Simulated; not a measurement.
Values are calculated unless marked as measured or tabulated.
Isoelectronic series with 36 electrons, each ion in its NIST ground configuration. Level of theory: scalar-relativistic Kohn-Sham, PBE, spin-polarised, spherical densities, point nucleus (a radial shooting solver on a logarithmic mesh with Libxc functionals). Total energies (hartree) and orbital eigenvalues (hartree):

ion,configuration,E (hartree),4p,4s,3d
Kr,[Kr],-2790.26526,-0.33984,-0.84704,-2.99145
Mo6+,[Kr],-4040.88210,-4.30593,-5.31728,-11.27289
Rh9+,[Kr],-4762.22432,-7.27936,-8.56656,-17.08626
Cd12+,[Kr],-5548.59214,-10.86752,-12.45235,-23.95076
Sb15+,[Kr],-6400.95567,-15.06112,-16.97071,-31.85037
Xe18+,[Kr],-7320.42515,-19.85687,-22.12420,-40.77673
La21+,[Kr],-8308.2489,-25.25468,-27.91935,-50.72545
Eu27+,[Kr],-10494.6820,-37.86546,-41.47456,-73.68346
Dy30+,[Kr],-11696.5538,-45.08607,-49.26043,-86.69286
Tm33+,[Kr],-12973.3379,-52.92348,-57.73942,-100.7241
Hf36+,[Kr],-14327.1487,-61.38365,-66.93020,-115.7792
Re39+,[Kr],-15760.3397,-70.47322,-76.85399,-131.8607
Pt42+,[Kr],-17275.5381,-80.19951,-87.53490,-148.9715
Tl45+,[Kr],-18875.6877,-90.57043,-99.00032,-167.1149
Po48+,[Kr],-20564.1017,-101.5945,-111.2814,-186.2945
Fr51+,[Kr],-22344.5297,-113.2810,-124.4136,-206.5141
Th54+,[Kr],-24221.2419,-125.6396,-138.4378,-227.7778
Np57+,[Kr],-26199.1385,-138.6808,-153.4010,-250.0898
Cm60+,[Kr],-28283.8917,-152.4157,-169.3577,-273.4545
Es63+,[Kr],-30482.1356,-166.8558,-186.3721,-297.8763

Estimate the row of Nd24+ ([Kr]).

Answer. E (hartree) -9365.8189; 4p -31.25644; 4s -34.36555; 3d -61.69452.

Cost: 21 timed runs behind this took 0.14 to 0.2 s of wall time each (median 0.16 s), on one thread (processor not recorded).
